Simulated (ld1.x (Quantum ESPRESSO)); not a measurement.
## What the settings do to the TM potential of plutonium (Pu)

Base potential:

- Element: Pu (Z = 94)
- Generator: ld1.x (Quantum ESPRESSO) 7.5
- Type: norm-conserving Troullier–Martins (Kleinman–Bylander form)
- Functional: PBE
- Relativity: scalar-relativistic
- Frozen core: [Xe] 4f14 5d10
- Valence charge: 16
- Reference configuration: 5f6 6s2 6p6 6d0 7s2 7p0
- Partial waves: 6s (bound): rc 2.55 bohr; 6d (bound, empty): rc 3.65 bohr; 5f (bound): rc 1.05 bohr; 6p (bound): rc 1.80 bohr
- Local potential: the p channel
- Core correction: none

Occupied shells without a wave of their own: 7s. They enter only through the test configuration that unscreens the potential.

Cutoffs, loose and tight: the cutoffs (Ry, on a coarse ladder) from which the occupation-weighted sum of valence levels, in a spherical-Bessel basis at the reference potential, stays within 10 and 1 mRy of its value at 400 Ry. They do not see the model core or the augmentation charge, which bear on the density cutoff. Test errors are all-electron minus pseudo excitation energies from the reference, over the configurations 5f6 6s2 6p6 6d0 7s1 7p0; 5f6 6s2 6p6 6d0 7s0 7p0; 5f5 6s2 6p6 6d0 7s0 7p0; 5f6 6s2 6p6 6d0 7s0 7p2; 5f6 6s2 6p6 6d1 7s0 7p0; 5f6 6s2 6p6 6d0 7s1.5 7p0; 5f6 6s2 6p6 6d0.5 7s1.5 7p0. A dash means not determined; rows that change the core or the reference have their own tests. The largest error is taken over the tests solved by every variant that gives reliable tests at all: 5f6 6s2 6p6 6d0 7s0 7p0; 5f6 6s2 6p6 6d0 7s1 7p0; 5f6 6s2 6p6 6d0 7s1.5 7p0; 5f6 6s2 6p6 6d0.5 7s1.5 7p0; 5f6 6s2 6p6 6d1 7s0 7p0.

| change | outcome | cutoff, loose | cutoff, tight | bound ghosts | largest test error (meV) |
| --- | --- | --- | --- | --- | --- |
| base | generated, misses its reference levels by 0.52 eV | 160 Ry | 200 Ry | none | -1850 |
| wave 6d (bound): rc 3.65 bohr becomes 6d (bound): rc 2.74 bohr | generated, misses its reference levels by 0.52 eV | 160 Ry | 200 Ry | none | -1850 |
| local potential all-electron potential smoothed inside 0.90 bohr (lloc = -1) | failed: run_pseudo: Errors in PS-KS equation | – | – | – | – |
| wave 6p (bound): rc 1.80 bohr becomes 6p (bound): rc 2.58 bohr | failed: the pseudo-atom did not reach self-consistency | – | – | – | – |
| reference 5f6 6s2 6p6 6d0.5 7s1.5 7p0 | generated, misses its reference levels by 0.51 eV | 160 Ry | 200 Ry | none | -3007 over the solved tests; 1 of 7 tests not solved or not reliable |
| wave 5f (bound): rc 1.05 bohr becomes 5f (bound): rc 1.08 bohr | generated, misses its reference levels by 0.52 eV | 160 Ry | 180 Ry | none | -1849 |

(1) What comes out with this change to the base: all radii scaled by about 0.84 (s 2.16, p 1.52, d 3.08, f 0.88 bohr)?

(2) What comes out with this change to the base: wave 6s (bound): rc 2.55 bohr becomes 6s (bound): rc 3.60 bohr?

## Answers

(1) outcome: generated, misses its reference levels by 0.39 eV; cutoff, loose: 260 Ry; cutoff, tight: 300 Ry; bound ghosts: none; largest test error (meV): -1394.

(2) outcome: generated, misses its reference levels by 1.43 eV; cutoff, loose: 160 Ry; cutoff, tight: 200 Ry; bound ghosts: none; largest test error (meV): -5001.

Time and hardware: 8 timed runs behind this (2 unconverged or failed) lasted 1.8 to 4.8 s of wall time each (median 3.2 s), on one thread (processor not recorded).
